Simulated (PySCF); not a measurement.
Compound: Mo(CS)(CO)5, C₆MoO₅S (singlet state).
Cartesian coordinates in Å at the PBE0-D3(BJ)/def2-SVP level; atoms count from 1:
```xyz
13
C6MoO5S angstrom
Mo     0.0047   -0.0036   -0.0482
C     -0.0181   -0.0155    1.9539
S     -0.0414   -0.0241    3.5018
C      0.0215    0.0104   -2.1341
O      0.0284    0.0193   -3.2742
C      2.0603   -0.0008    0.0021
O      3.2000    0.0002    0.0521
C     -2.0509   -0.0085   -0.0396
O     -3.1915   -0.0127   -0.0146
C      0.0014    2.0516   -0.0037
O     -0.0020    3.1914    0.0445
C      0.0081   -2.0598   -0.0269
O      0.0101   -3.1999    0.0091
```

Method used: PySCF, PBE0-D3(BJ)/def2-SVP geometry optimisation, gas phase, def2 core potentials past Kr.

Question: Which atoms are bound to Mo1, and at what distances?

Answer: 6 atoms: C2 2.002 Å, C8 2.056 Å, C10 2.056 Å, C6 2.056 Å, C12 2.056 Å, C4 2.086 Å. The nearest atom not counted as bound is O9, at 3.20 Å (others tie with it).

Question: List the angles at Mo1.

Answer: 
```
      angle  degrees  distance of the outer atoms (Å)
  C2–Mo1–C4    179.8                             4.09
  C6–Mo1–C8    178.4                             4.11
C10–Mo1–C12    178.2                             4.11
 C4–Mo1–C12     91.0                             2.95
  C4–Mo1–C6     90.9                             2.95
 C4–Mo1–C10     90.9                             2.95
  C4–Mo1–C8     90.7                             2.95
 C8–Mo1–C10     90.0                             2.91
 C6–Mo1–C10     90.0                             2.91
 C6–Mo1–C12     90.0                             2.91
 C8–Mo1–C12     90.0                             2.91
  C2–Mo1–C6     89.3                             2.85
  C2–Mo1–C8     89.1                             2.85
 C2–Mo1–C10     89.1                             2.85
 C2–Mo1–C12     89.1                             2.85
```

Question: What is the shape at Mo1?

Answer: Octahedral: the three widest angles are 179.8°, 178.4° and 178.2°, the others run from 89.1° to 91.0°. The Mo–C distances aren't all alike: 2.002 to 2.086 Å.

Question: What are the other bond lengths?

Answer: C2–S3 1.548 Å; C4–O5 1.140 Å; C6–O7 and 3 like bonds 1.141 Å.

Question: Give some angles away from the centre.

Answer: Mo1–C2–S3 179.8°, Mo1–C4–O5 179.9°, Mo1–C6–O7 178.9°.

Question: What are the rotational constants (commonest isotopes, rigid rotor)?

Answer: A = 590.2, B = 466.9, C = 466.9 MHz: a prolate symmetric top.

Point group: C4v (every atom within 0.08 Å of its image). Charge 0, singlet. PBE0-D3(BJ)/def2-SVP frequencies: not computed here.

Timing: a run of the PBE0-D3(BJ)/def2-SVP geometry optimisation behind this (13 atoms in its input) took 4.8 min (wall time) on one thread of Arm Neoverse V1, with a peak memory of 1.1 GiB. The host was shared with other jobs.
